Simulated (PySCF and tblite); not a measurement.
Values are calculated unless marked as measured or tabulated.
C4H7BrO2, numbered as in [Br:1][CH:2]1[CH2:3][O:4][CH2:5][O:6][CH2:7]1.

Search: ETKDG and KDG, MMFF94s, GFN2-xTB, 90 starts; geometries at PBE0-D3(BJ)/def2-SVP. Free energies are PBE0-D3(BJ)/def2-TZVP single points with GFN2-xTB rigid-rotor and vibrational terms (modes under about 100 cm⁻¹ blended into free rotors). Symmetry numbers and mirror images are counted. Conformers within 4 kcal/mol (GFN2-xTB free energy) were kept, 7 at most. Programs: PySCF with density fitting and tblite.

Rotational constants are equilibrium values for the commonest isotopes; dipoles come from the energy level named.

The 6-ring runs over atoms 2–3–4–5–6–7. Of a mirror pair one member is shown.

```json
{"conformer": "1", "shape": "6-ring chair (all substituents equatorial)", "symmetry": "Cs", "weight %": "97.9"}
{"conformer": "2", "shape": "6-ring chair (Br1 axial)", "symmetry": "Cs", "weight %": "2.1"}
{"conformer": "3", "shape": "6-ring twist-boat (ring torsions -70, 30, 38, -66, 24, 39°)", "symmetry": "C1 (pair)", "weight %": "0.0"}
```

Sets of constants, in random order:

```json
{"set": "P", "A (MHz)": "3484", "B (MHz)": "1215", "C (MHz)": "1108", "abs μa (D)": "1.64", "abs μb (D)": "0.00", "abs μc (D)": "2.72"}
{"set": "Q", "A (MHz)": "4588", "B (MHz)": "978", "C (MHz)": "880", "abs μa (D)": "1.14", "abs μb (D)": "0.10", "abs μc (D)": "0.99"}
{"set": "R", "A (MHz)": "4792", "B (MHz)": "937", "C (MHz)": "817", "abs μa (D)": "0.48", "abs μb (D)": "0.00", "abs μc (D)": "0.69"}
```

(1) Match each set to its conformer.

Results:

(1) P is conformer 2, Q is conformer 3, R is conformer 1.

Timing: the run behind this (14 atoms in its input) needed 3.9 min of wall time on one thread of Intel Xeon Platinum 8559C. The host was shared with other jobs, which can slow a run.
